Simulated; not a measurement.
Consider the formal exchange of groups at a B–N bond: `CBN[SiH3]` + `COC=O` → `CBOC=O` + `CN[SiH3]`.

Calculated with an electronic-structure code (gas phase, PBE0-D4/def2-TZVP geometries, no zero-point term in ΔE). CBS: MP2 limit from def2 TZ/QZ plus the TZ coupled-cluster correction, frozen cores. DFT in def2-TZVPP. HSE06 is defined as in plane-wave codes. One conformer a species, not always the lowest.

`CBN[SiH3]`:

Cartesian coordinates in Å:
```
C -0.717 1.419 0.528
B -1.056 0.294 -0.509
N -0.212 -0.811 -0.726
Si 1.304 -1.153 0.065
H -0.668 2.389 0.020
H 0.215 1.287 1.084
H -1.530 1.513 1.256
H -2.068 0.357 -1.156
H -0.513 -1.484 -1.415
H 2.301 -0.080 -0.182
H 1.811 -2.430 -0.498
H 1.132 -1.299 1.533
```

`COC=O`:

Z-matrix (Å, degrees):
```
C
O 1 1.427
H 1 1.091 2 110.5
H 1 1.087 2 105.9 3 119.7
H 1 1.091 2 110.5 3 -120.5
C 2 1.330 1 115.2 3 60.3
O 6 1.196 2 125.8 1 0.0
H 6 1.100 2 109.2 1 180.0
```

`CBOC=O`:

Z-matrix (Å, degrees):
```
C
B 1 1.551
H 1 1.095 2 110.3
H 1 1.097 2 109.1 3 -114.8
H 1 1.091 2 114.2 3 123.4
O 2 1.382 1 118.3 3 -123.7
H 2 1.195 1 123.5 3 54.3
C 6 1.354 2 122.8 1 -170.0
O 8 1.188 6 125.5 2 27.1
H 8 1.100 6 109.8 2 -154.9
```

`CN[SiH3]`:

Z-matrix (Å, degrees):
```
C
N 1 1.447
H 1 1.093 2 109.5
H 1 1.094 2 110.9 3 -117.8
H 1 1.098 2 113.8 3 120.2
Si 2 1.716 1 123.0 3 -36.9
H 2 1.007 1 113.6 3 170.5
H 6 1.486 2 107.4 1 175.3
H 6 1.488 2 108.6 1 55.3
H 6 1.496 2 115.3 1 -64.3
```

```csv
level,ΔE (kJ/mol)
r2SCAN-D4,27.4
HSE06-D4,25.0
r2SCAN0,23.9
CCSD/CBS(def2),20.5
```

(1) What does CCSD(T)/CBS give? (Best estimate.)

Largest T1 diagnostic among the species: 0.015.

Results:

(1) The program gave: +23.1 kJ/mol. The listed levels differ from it by 4.3, 1.9, 0.8, -2.6 kJ/mol.

Leaving LDA and LC-ωPBE aside and taking each functional with its dispersion term where it has one, the values, not all of them listed here, spread over 7.0 kJ/mol, from BHLYP-D4 to revPBE-D4. LDA lies +4.6 kJ/mol from PBE without D4. The D4 term adds +3.3 kJ/mol with B3LYP and +1.8 kJ/mol with PBE0; it sums over pairs of atoms, weighted by their polarisabilities, and B3LYP, whose exchange is more repulsive, gets the larger term.

B3LYP here is the variant with VWN-RPA as its local correlation; programs differ in this.

CCSD(T)/CBS has its own doubt, a few kJ/mol and more with outer-core shells, so smaller differences from it don't rank the levels.

Wall-clock times of runs on species here (8 to 12 atoms): revPBE-D4/def2-TZVPP single point (4 runs), 1.4 to 3.7 s each; LC-wPBE/def2-TZVPP single point (2 runs), 2.3 to 3.2 s each; HSE06-D4/def2-TZVPP single point (2 runs), 1.8 to 4.1 s each; BHLYP-D4/def2-TZVPP single point (4 runs), 1.8 to 4.6 s each; PBE0-D4/def2-TZVP relaxation (4 runs), 13 to 87 s each; PBE0-D4/def2-TZVP vibrational analysis (4 runs), 68 s to 2.8 min each. They ran on 2 threads of Arm Neoverse V2 or Intel Xeon Platinum 8488C (where recorded). Some hosts were shared, and the program was a development build.
